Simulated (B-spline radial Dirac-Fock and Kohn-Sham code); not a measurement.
2p1/2 emission of Cm⁵⁺

System: the Cm⁵⁺ ion in the configuration 1s2 2s2 2p6 3s2 3p6 3d10 4s2 4p6 4d10 4f14 5s2 5p6 5d10 5f5 6s2 6p6, inside a Watson sphere of charge -5 and radius 2.7 Å (a model of the Madelung potential; inside it an electron's potential energy is raised by 26.7 eV).

Input of the calculation (task.json; shells as n, l, electrons):

```json
{"items": [{
  "Z": 96,
  "q": 5,
  "cfg": [[1, 0, 2], [2, 0, 2], [2, 1, 6], [3, 0, 2], [3, 1, 6], [3, 2, 10], [4, 0, 2], [4, 1, 6], [4, 2, 10], [4, 3, 14], [5, 0, 2], [5, 1, 6], [5, 2, 10], [5, 3, 5], [6, 0, 2], [6, 1, 6]],
  "A": 247,
  "rrms": 5.8153,
  "watson": [-5, 2.7],
  "do": ["binding", "quiet", "decay"],
  "holes": ["K", "L1", "L2", "L3", "M1", "M2", "M3", "M4", "M5", "N1", "N2", "N3", "N4", "N5", "N6", "N7"]
}]}
```

Command: `python xray_run.py task.json out`

Level of theory: independent-particle radiative and Coulomb Auger rates from relativistic LDA hole-state orbitals, with Dirac-Fock energies; an atomic code on a B-spline grid.

| line | multipole | energy (eV) | rate (s⁻¹) | share (%) |
| --- | --- | --- | --- | --- |
| Lη | E1 | 17305.7 | 1.68e+14 | 2.11 |
| L2-M3 | E2 | 18804.4 | 9.32e+12 | 0.117 |
| Lβ1 | E1 | 19424.3 | 6.01e+15 | 75.4 |
| Lγ5 | E1 | 21959.9 | 4.67e+13 | 0.586 |
| L2-N3 | E2 | 22438.1 | 2.91e+12 | 0.0365 |
| Lγ1 | E1 | 22727.3 | 1.40e+15 | 17.6 |
| L2-N6 | E2 | 23163.4 | 9.86e+12 | 0.124 |
| L2-O1 | E1 | 23263.0 | 1.27e+13 | 0.159 |
| Lγ6 | E1 | 23525.3 | 3.00e+14 | 3.76 |
| L2-P1 | E1 | 23604.2 | 2.88e+12 | 0.0362 |

The listed lines hold 100.0 % of the radiative rate. The radiative width is 5.24 eV in the length form and 5.38 eV in the velocity form; the two differ because the transition energies are not eigenvalue differences of the potential that gave the orbitals.
